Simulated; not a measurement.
Pb XXV, configuration [Kr] 4d10 4f12.

Calculated with a radial shooting solver on a logarithmic mesh with Libxc functionals: scalar-relativistic Kohn-Sham, RPBE, spin-polarised, spherical densities, point nucleus; open shells are filled with parallel spins first (spin-orbit coupling, left out, can overturn this in heavy ions).

Energy parts (hartree):
| part | energy |
|---|---|
| total | -20637.7131 |
| kinetic | 23361.9525 |
| electron-nucleus | -50113.2421 |
| Hartree | 6475.9147 |
| exchange-correlation | -362.3383 |

Orbitals (lengths in bohr, moments of r in powers of bohr; <r^-3> diverges for s and p1/2; r(max) is where P^2 peaks; r(90%) holds 90 % of the orbital's charge):
orbital  occ.  eigenvalue (hartree)    r(max)  <r^-3>  r(90%)
1s down     1             -3263.805  0.009836       -  0.0294
1s up       1             -3263.805  0.009836       -  0.0294
2s up       1             -603.7103   0.05712       -   0.105
2s down     1             -603.7079   0.05712       -   0.105
2p up       3             -521.1935   0.04760   29580   0.100
2p down     3             -521.1917   0.04760   29580   0.100
3s up       1             -163.0286    0.1610       -   0.256
3s down     1             -162.9572    0.1610       -   0.256
3p up       3             -139.3601    0.1612    6881   0.263
3p down     3             -139.2868    0.1611    6887   0.263
3d up       5             -115.3130    0.1313   835.9   0.247
3d down     5             -115.2572    0.1312   836.6   0.247
4s up       1             -54.58833    0.3600       -   0.542
4s down     1             -54.47562    0.3601       -   0.542
4p up       3             -46.70047    0.3790    1760   0.580
4p down     3             -46.59321    0.3791    1757   0.580
4d up       5             -37.62155    0.3827   193.8   0.615
4d down     5             -37.51575    0.3828   193.3   0.615
4f up       7             -27.63876    0.3379   42.10   0.642
4f down     5             -27.52372    0.3383   42.01   0.643
5s up       0             -25.33527    0.7289       -    1.04
5s down     0             -25.28344    0.7300       -    1.04
5p up       0             -22.50423    0.7854   530.5    1.12
5p down     0             -22.46036    0.7868   527.8    1.12

The highest occupied level is 4f down at -748.96 eV. Spin moment in Bohr magnetons: 2. Summed over all electrons, <r^2> = 6.461 bohr^2, which gives a Langevin (diamagnetic) susceptibility term of -5.12 x 10^-6 cm^3/mol.

Time and hardware: the calculation behind this needed 0.33 s (wall time) on one thread (processor not recorded).
